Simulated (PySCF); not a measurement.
A side-by-side comparison of computed properties.

First species: C₅H₂FNO.
SMILES: `C#Cc1ncc(F)o1`

Second species: C4H2N2.
SMILES: `[H]/N=C/C#CC#N`

Levels: B3LYP/def2-SVPD for dipole moment, HOMO energy, LUMO energy, HOMO–LUMO gap, static isotropic polarisability and electronic spatial extent ⟨r²⟩ about the centre of nuclear charge; TDDFT B3LYP/def2-SVPD for lowest singlet excitation; TDA B3LYP/def2-SVPD for lowest triplet excitation (Tamm–Dancoff); GFN2-xTB for rotational constant A and rotational constant C. Geometries: GFN2-xTB. All species are isolated and taken at one optimised geometry, non-relativistic unless stated. Electronic properties by PySCF.

```csv
property,column X,column Y
dipole moment,0.48 D,4.74 D
HOMO energy,-6.96 eV,-8.43 eV
LUMO energy,-1.67 eV,-3.04 eV
HOMO–LUMO gap,5.29 eV,5.39 eV
lowest singlet excitation,5.06 eV,4.05 eV
lowest triplet excitation (Tamm–Dancoff),3.34 eV,3.32 eV
static isotropic polarisability,69.8 au,66.2 au
electronic spatial extent ⟨r²⟩ about the centre of nuclear charge,914 bohr²,787 bohr²
rotational constant A,6.685 GHz,51.128 GHz
rotational constant C,1.148 GHz,1.345 GHz
```

Q: Which column belongs to which species?

A: Column X is the first species and column Y the second. The first has 10 atoms and 56 electrons, the second 8 and 40.

Q: How does each property change from the first species to the second?

A: dipole moment +4.26 D; HOMO energy -1.47 eV; LUMO energy -1.37 eV; HOMO–LUMO gap +0.10 eV; lowest singlet excitation -1.01 eV; lowest triplet excitation (Tamm–Dancoff) -0.02 eV; static isotropic polarisability -3.6 au; electronic spatial extent ⟨r²⟩ about the centre of nuclear charge -127 bohr²; rotational constant A +44.443 GHz; rotational constant C +0.197 GHz.

On the first: The dipole equals about 1.6 × 10⁻³⁰ C·m (1 D = 3.33564 × 10⁻³⁰ C·m). S1 lies 0.23 eV below the HOMO–LUMO gap; its leading configuration is HOMO→LUMO, weight 0.93.

On the second: S1 lies 1.34 eV below the HOMO–LUMO gap; its leading configuration is HOMO→LUMO, weight 0.98.

Cost: of two timed runs behind this (TDDFT B3LYP/def2-SVPD; inputs of 8 to 10 atoms), the shorter took 8.7 s of wall time and the longer 23 s, on one thread of Arm Neoverse V1 or Arm Neoverse V2. The hosts were shared with other jobs, which can slow a run.
